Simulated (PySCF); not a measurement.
# Po⁺: ionisation energy

Po⁺ [Xe] 4f14 5d10 6s2 6p3 (4S) → Po²⁺ [Xe] 4f14 5d10 6s2 6p2 (3P), as a difference of total energies. Computed with PySCF 2.14 in def2-TZVPPD with the def2 core potential (60 electrons) (7s6p4d2f, 59 functions), with a scalar-relativistic core potential. Correlated levels: valence: 5s2 5p6 5d10 frozen; valence and next inner shell: nothing frozen outside the core potential. The calculations carry no spin-orbit coupling.

| method | ionisation energy (eV) |
| --- | --- |
| UHF | 17.475 |
| LDA | 18.045 |
| PBE | 17.837 |
| PBE0 | 17.940 |
| r2SCAN | 18.074 |
| PW91 | 17.908 |
| M06-2X | 18.036 |
| BP86 | 17.956 |
| B3LYP | 17.862 |
| MP2 (valence) | 17.827 |
| SCS-MP2 (valence) | 17.717 |
| MP2 (valence and next inner shell) | 18.030 |
| SCS-MP2 (valence and next inner shell) | 17.852 |

Q: How much does correlation contribute at MP2 (valence and next inner shell)?

A: 18.030 − (17.475) = 0.555 eV, measured against UHF.

Spin-orbit coupling is strong in these open shells (close to jj coupling). The scalar numbers leave it out and a first-order estimate fails, so it can dominate the gap to the real levels.

Errors of the correlated levels include the incompleteness of this basis and the frozen core.

For comparison: 19.3 ± 1.7 eV (semi-empirical (NIST evaluation); NIST Atomic Spectra Database, ionization energies).
